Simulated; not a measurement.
Neutral polonium, configuration [Hg] 6p4. Method: scalar-relativistic Kohn-Sham, BLYP, spin-polarised, spherical densities, point nucleus; open shells are filled with parallel spins first (spin-orbit coupling, left out, can overturn this in heavy ions); computed with a radial shooting solver on a logarithmic mesh with Libxc functionals.

Unscreened Slater integrals over Kohn-Sham orbitals (hartree). They are taken over the spin-up orbitals.

F0(6p,6p): 0.32219
F2(6p,6p): 0.17136
F0(6p,6s): 0.36533
G1(6p,6s): 0.21614
F0(6p,5d): 0.40442
F2(6p,5d): 0.11883
G1(6p,5d): 0.042489
G3(6p,5d): 0.036338
F0(6s,6s): 0.43805
F0(6s,5d): 0.52189
G2(6s,5d): 0.10300
F0(5d,5d): 0.76607
F2(5d,5d): 0.40153
F4(5d,5d): 0.26914

Derived for the open shells (J is the average intra-shell exchange parameter used in DFT+U). 6p: J = F2/5 = 0.03427 hartree.

Time and hardware: the run behind this took 0.43 s on one thread (processor not recorded).
